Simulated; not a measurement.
Results of a calculation; reference values are marked as such.
All-electron atom: He+ in 2p1 (not the ground configuration). Code: a radial shooting solver on a logarithmic mesh with Libxc functionals. Model: non-relativistic Kohn-Sham, PBEsol, spin-polarised, spherical densities, point nucleus; open shells are filled with parallel spins first.

Normalised radial functions P(r) = r R(r), r in bohr:

r         1s up
0.03648  0.1848
0.04384  0.2188
0.0527   0.2585
0.06386  0.3063
0.07676  0.3588
0.09226  0.4182
0.1109   0.4843
0.1344   0.5600
0.1615   0.6377
0.1942   0.7184
0.2352   0.8022
0.2828   0.8777
0.3399   0.9432
0.4118   0.9941
0.495    1.0189
0.595    1.0118
0.7153   0.9656
0.8667   0.8735
1.042    0.7485
1.252    0.5992
1.517    0.4353
1.824    0.2895
2.192    0.1708
2.656    0.0842
3.193    0.0357
3.838    0.0122
4.613    0.0032
5.589    0.0006
6.719    0.0001
8.076    0.0000

1s up (empty): eigenvalue -48.343 eV, 0 radial nodes, <r> = 0.777 bohr, 90 % of the charge inside 1.38 bohr.

Cost: the calculation behind this took 0.06 s on one thread of Arm Neoverse N1. The host was shared, so the time is rough.
